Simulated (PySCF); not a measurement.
## Assignment exercise: C5H11NSi2

Atoms are numbered as in `[CH2:1]=[CH:2][SiH2:3][N:4]([SiH3:5])[C:6]1=[CH:7][CH2:8]1`. Hydrogens are named by the atom that carries them. Ha(C1) is cis to Si3; Hb(C1) is trans to Si3.

Rapidly exchanging positions averaged, one conformer, gas phase, relativity neglected. Geometry: GFN2-xTB; σ from GIAO-PBE0/pcSseg-1; PySCF 2.14.0 with density-fitted response routines.

δ = σ(ref) − σ, references computed at the same level: 13C, 1H against TMS.

**Question.** Assign these signals to the numbered atoms. 13C{1H} NMR (computed): δ 144.3 (CH2), 142.4 (CH), 133.0 (C), 74.1 (CH), 13.2 (CH2).

**Answer.** 
144.3 → C1, terminal =CH2 carbon: as expected for a trigonal carbon in a double bond
142.4 → C2, alkene CH: the olefinic region
133.0 → C6, alkene carbon bearing nitrogen: as expected for a trigonal carbon in a double bond
74.1 → C7, β carbon of an enol-ether or enamine type C=C: the O or N lone pair pushes π density onto this β carbon and shields it
13.2 → C8, three-membered-ring carbon: carbons of three-membered rings are unusually shielded

C1 and C2 lie closer than the usual error of such a calculation, so a measured spectrum could show them in the other order.

**Question.** Assign these signals to the numbered atoms. 1H NMR (400 MHz, computed): δ 6.61 (m, 1H), 6.26 (m, 1H), 6.06 (m, 1H), 5.37 (t, 1H), 5.20 (d, 2H), 4.83 (s, 3H), 1.52 (m, 2H).

**Answer.** 
| δ (ppm) | atoms | environment | reason |
| --- | --- | --- | --- |
| 6.61 | Hb(C1) | hydrogen on a terminal =CH2 carbon | olefinic region |
| 6.26 | H(C2) | hydrogen on an alkene CH | olefinic region |
| 6.06 | Ha(C1) | hydrogen on a terminal =CH2 carbon | olefinic region |
| 5.37 | H(C7) | hydrogen on a β carbon of an enol-ether or enamine type C=C | attached to an sp2 carbon and in the plane of the double bond |
| 5.20 | H(Si3) | hydrogen on a silicon bonded to C, N | – |
| 4.83 | H(Si5) | hydrogen on a silicon bonded to N | – |
| 1.52 | H(C8) | hydrogen on a three-membered-ring carbon | cyclopropane-type protons are shielded by the ring |

Shifts are as computed. Against solution values, carbons near 30 ppm lie about +3 ppm off and those near 130 ppm about +5 ppm. Of 1211 compounds with measured shifts, 218 miss one by over three times the rms of a fit or turn the order of signals round; such compounds aren't used in these exercises. No couplings were computed; multiplicities are counted from neighbouring protons, with m where these are inequivalent, close in shift, in a saturated or five-membered ring or joined by F or P, and br s for small geminal =CH2 splittings.

The PBE0/pcSseg-1 NMR shielding run behind this (19 atoms in its input) took 65 s of wall time on one thread of Arm Neoverse V1, with a peak memory of 0.9 GiB. The host was shared with other jobs.
